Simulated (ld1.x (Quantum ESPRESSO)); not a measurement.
# Configuration tests for zinc (Zn) (PAW)

```
Element                 : zinc
Generator               : ld1.x (Quantum ESPRESSO) 7.5
Type                    : PAW
Functional              : PBEsol
Relativity              : fully relativistic
Frozen core             : [Ar]
Valence charge          : 12
Reference configuration : 3d10 4s2 4p0
Partial waves           : 4s (bound): rcut 1.60, rcutus 2.00 bohr; 4s channel at 2.3 Ry: rcut 1.60, rcutus 2.00 bohr; 4p (bound, empty): rcut 2.15, rcutus 2.55 bohr; 4p channel at 3.45 Ry: rcut 2.15, rcutus 2.55 bohr; 3d (bound): rcut 1.25, rcutus 1.65 bohr; 3d channel at -0.35 Ry: rcut 1.25, rcutus 1.65 bohr
Local potential         : all-electron potential smoothed inside 1.35 bohr (lloc = -2)
Core correction         : Bessel-smoothed model core, default radius (core density twice the valence density)
Augmentation charge     : PSQ, inside the norm-conserving radii
```

Open shells are filled in proportion to 2j + 1 (rel_dist='average').

Energies are relative to the spin-unpolarised reference configuration 3d10 4s2 4p0; without spin polarisation the order of configurations can differ from experiment. The frozen-core shift is the all-electron ΔE with the core orbitals held at their reference shape minus the fully relaxed ΔE.

```csv
valence configuration,charge,ΔE all-electron (eV),error AE − PS (meV),frozen-core shift (meV)
3d10 4s1 4p0,+1,9.900,-2.3,+1.4
3d10 4s0 4p0,+2,28.248,-14,+7.6
3d9 4s0 4p0,+3,68.757,-178,+159
3d10 4s0 4p2,0,10.601,-3.6,+2.0
3d9 4s2 4p0,+1,17.934,-141,+119
3d10 4s1.5 4p0,+0.5,3.950,-0.4,+0.3
3d10 4s1 4p1,0,5.125,-0.8,+0.5
```

Levels in the configuration 3d10 4s1 4p1:

| level | all-electron (eV) | pseudo (eV) |
| --- | --- | --- |
| 3d j=3/2 | -12.575 | -12.563 |
| 3d j=5/2 | -12.216 | -12.205 |
| 4s j=1/2 | -7.410 | -7.412 |
| 4p j=1/2 | -2.147 | -2.147 |
| 4p j=3/2 | -2.068 | -2.068 |

The ghost test of this file was not conclusive.

The run behind this took 3.8 s of wall time on one thread (processor not recorded).
